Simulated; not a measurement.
GaCl2(CN) (GaCNCl2), relaxed as a singlet with RKS PBE-D4/def2-SVP, starting from the GFN2-xTB geometry. Force threshold 0.02 eV/Å.

Start:

```xyz
5

Ga    0.6149    0.2057    0.0154
Cl    1.0199    1.9090    1.1372
Cl    2.0188   -0.8886   -1.0592
C    -1.2843   -0.4315   -0.0321
N    -2.3693   -0.7947   -0.0612
```

```json
{"step": "1", "energy (eV)": "-79915.1156", "largest force component (eV/Å)": "4.069", "SCF passes": "26"}
{"step": "2", "energy (eV)": "-79915.2600", "largest force component (eV/Å)": "0.455", "SCF passes": "29"}
{"step": "3", "energy (eV)": "-79915.2683", "largest force component (eV/Å)": "0.080", "SCF passes": "29"}
{"step": "4", "energy (eV)": "-79915.2684", "largest force component (eV/Å)": "0.007", "SCF passes": "31"}
```

Force components are those of the run's own axes.

End:

```xyz
5

Ga    0.547    0.184    0.014
Cl    1.063    1.922    1.137
Cl    2.058   -0.874   -1.057
C    -1.278   -0.430   -0.033
N    -2.391   -0.803   -0.062
```

By distances, no bond broke or formed. The bond that changes most is Ga1–C4, from 2.00 to 1.93 Å (atoms count from 1).

No frequencies were taken in this run, so the end may be a saddle point.

Hardware: 4 threads of Intel Xeon Platinum 8488C on a shared host. Wall time 3 s.
